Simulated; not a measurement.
The same substitution along the group O, Se, Te.

Computed with an electronic-structure code on PBE0-D4/def2-TZVP structures; ΔE is electronic, products minus reactants. CCSD(T)/CBS adds triple-zeta CCSD(T) − MP2 to the extrapolated MP2 energy (def2 sets, frozen cores). This one scheme is used for every species. DFT in def2-TZVPP. def2 core potentials past Kr. For Se, Te outer-core shells are correlated without core-valence functions, which leaves a few kJ/mol of doubt a bond. Scalar relativity is left out up to krypton. One conformer a species, not always the lowest.

| reaction | PBE0-D4 (kJ/mol) |
| --- | --- |
| `C=C(C)O` + H–F → `C=C(C)F` + H₂O | 12 |
| `C=C(C)[SeH]` + H–F → `C=C(C)F` + H₂Se | 17 |
| `C=C(C)[TeH]` + H–F → `C=C(C)F` + H₂Te | 19 |

(1) Give the CCSD(T)/CBS values in the same order. (Best estimate.)

Largest T1 diagnostic: 0.012, for `C=C(C)O`.

Answers

(1) The calculation gave: 12, 30, 38 kJ/mol.

Wall-clock times of runs on species here: CCSD(T)/def2-TZVPP single point (8 runs), 0.25 s to 1.9 min each. They ran on 2 to 4 threads of various AMD EPYC and Arm Neoverse processors (where recorded). Some shared hosts; development build.
